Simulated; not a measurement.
Reactions of CH$_{9}$NSiSn, SMILES `[CH3][SnH2][NH][SiH3]`.

Calculated with an electronic-structure code (gas phase, PBE0-D4/def2-TZVP geometries, no zero-point term in ΔE). CBS: MP2 limit from def2 TZ/QZ plus the TZ coupled-cluster correction, frozen cores. This one scheme is used for every species. DFT in def2-TZVPP. def2 core potentials past Kr. For Ga, Sn outer-core shells are correlated without core-valence functions, which leaves a few kJ/mol of doubt a bond. Scalar relativity is left out up to krypton. Each species was taken in one conformer, which may not be the lowest.

```tsv
reaction	CCSD/CBS(def2) (eV)	ωB97X-V (eV)	CCSD(T)/CBS(def2) (eV)
`[CH3][SnH2][NH][SiH3]` + `C[N](C)[GaH2]` → `[CH3][SnH2][GaH2]` + `CN(C)N[SiH3]`	1.69	1.54	1.71
`[CH3][SnH2][NH][SiH3]` + `C=N` → `C=[N][SnH2][CH3]` + `N[SiH3]`	0.19	0.15	0.18
`[CH3][SnH2][NH][SiH3]` + `[CH3][AlH][Cl]` → `[CH3][SnH2][CH3]` + `[SiH3][NH][AlH][Cl]`	-0.79	-0.76	-0.78
`[CH3][SnH2][NH][SiH3]` + H₂O → `[OH][SnH2][NH][SiH3]` + CH₄	-0.45	-0.53	-0.45
`[CH3][SnH2][NH][SiH3]` → `C[SiH2][NH][SnH3]`	-0.11	-0.17	-0.11
`[CH3][SnH2][NH][SiH3]` + `N=CO` → `[CH3][SnH2][O]C=N` + `N[SiH3]`	-0.09	-0.11	-0.11
`[CH3][SnH2][NH][SiH3]` + `OCOB[SiH3]` → `[SiH3][NH][SnH2][SiH3]` + `CBOCO`	-0.76	-0.76	-0.74
`[CH3][SnH2][NH][SiH3]` + `CN[SiH2]O` → `CN[SiH2]OC` + `[SiH3][NH][SnH3]`	0.94	0.80	0.96
```

Largest T1 diagnostic: 0.015, for `C[N](C)[GaH2]`.

Wall times of runs on species here: CCSD(T)/def2-TZVPP single point (22 runs), 0.3 s to 15 min each. They ran on 2 to 4 threads of various AMD EPYC, Arm Neoverse and Intel Xeon processors (where recorded), plus one NVIDIA H100 GPU for one of the runs. Some shared hosts and GPUs; development build.
